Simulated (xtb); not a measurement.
hexafluorodisiloxane (F6OSi2), singlet, geometry from GFN2-xTB; GFN2-xTB (xtb 6.7.1).

Starting point, a job that works:

Input for xtb:
```
$ xtb mol.xyz --gfn 2 --chrg 0 --uhf 0 --json

# file mol.xyz
9

F      2.21885290     0.19334445    -1.14768293
Si     1.49242503     0.32186169     0.23964350
F      2.33834457    -0.41456129     1.33748724
F      1.39842636     1.84874384     0.60070824
O      0.05739792    -0.36176336     0.18858272
Si    -1.48267425    -0.38331814    -0.20760702
F     -1.71986274     0.17718168    -1.65679789
F     -2.32640504     0.48452724     0.79431689
F     -1.97554429    -1.87206957    -0.14549515
```

It converges to -36.39805 Eh.

Edit:
```diff
-$ xtb mol.xyz --gfn 2 --chrg 0 --uhf 0 --json
+$ xtb mol.xyz --gfn 2 --chrg 0 --uhf 0 --gnf2 --json
```

What happens when this is run?

An option is misspelt. The program ignores the option; the run is otherwise unchanged.

Edit:
```diff
 # file mol.xyz
-9
+10
+O     0.05739792   -0.36176336    0.18858272
```

What does the program do after this edit?

The line of atom 5 was pasted twice. The program stops before any SCF cycle: `-1- Found *very* short distance of  0.000E+00 for O5-O6`.

Edit:
```diff
 # file mol.xyz
-9
+10
```

Predict the outcome of the edited job.

The first line of the XYZ file counts one atom too many. The program stops before any SCF cycle: `-1- Error: Atom number missmatch in xyz file`.

Edit:
```diff
 # file mol.xyz
-9
+8
```

Predict the outcome of the edited job.

The first line of the XYZ file counts one atom too few. The program reads only the first eight atoms and drops the last F, so it computes the odd-electron fragment F5OSi2. The run ends without an error, but with the wrong result: -31.52672 Eh against -36.39805 Eh for the correct input (4.87 Eh). Signs: gap 4.78 eV in place of 9.96 eV; gradient norm 0.039 Eh/bohr in place of 0.000 Eh/bohr.
